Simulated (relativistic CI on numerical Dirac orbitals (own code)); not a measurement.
## Ac²⁰⁺: q coefficients and field-shift factors

Computed by Dirac-Coulomb-Breit CI, KLI orbitals optimised for each configuration, derivatives by finite differences, unscaled Slater integrals, QED left out (own radial code, finite nucleus).

Configuration list (outside the closed core [Kr] 4d10 4f14): 5s2 5p6 5d, 5s2 5p6 5f, 5s2 5p5 5d2, 5s2 5p6 6s, 5s 5p6 5d2, 5s2 5p5 5d 5f, 5s2 5p6 6p. Double excitations out of closed p, d and f shells are left out; levels of such configurations are missing from the list, as are those of other unlisted configurations, and high levels can miss mixing partners.

With x = (α/α₀)² − 1 an excitation energy changes as ω = ω₀ + qx; K = 2q/ω₀ is the relative enhancement. Terms are leading LS components, so labels can repeat. The field-shift factor is F = δν/δ⟨r²⟩ for the transition from the lowest level.

Lowest level 5s2 5p6 5d 2D_3/2.

```csv
Level,ω₀ (cm⁻¹),q (cm⁻¹),K,F (GHz/fm²)
5s2 5p6 5d 2D_5/2,67844,67740,2,6.32
5s2 5p5 5d2 4D°_1/2,706761,38110,0.108,27.2
5s2 5p5 5d2 4D°_3/2,707836,31900,0.0901,27.2
5s2 5p5 5d2 4F°_5/2,723540,33690,0.0931,27.8
5s2 5p5 5d2 4G°_7/2,733848,30730,0.0838,27.4
5s2 5p5 5d2 4P°_3/2,762580,40260,0.106,27.9
5s2 5p5 5d2 4D°_5/2,765234,94770,0.248,33
5s2 5p5 5d2 4D°_7/2,780234,100000,0.256,33.6
5s2 5p5 5d2 4G°_9/2,781034,96470,0.247,33.6
5s2 5p5 5d2 2D°_3/2,789604,98570,0.25,32.9
5s2 5p5 5d2 4P°_5/2,791658,99140,0.25,33.7
5s2 5p5 5d2 4G°_11/2,798428,101900,0.255,34.7
5s2 5p5 5d2 2G°_7/2,803268,96210,0.24,33.8
```

At this charge energies of transitions that change n are usually good to better than 1 %, and those within a shell (Δn = 0) to a few per cent.
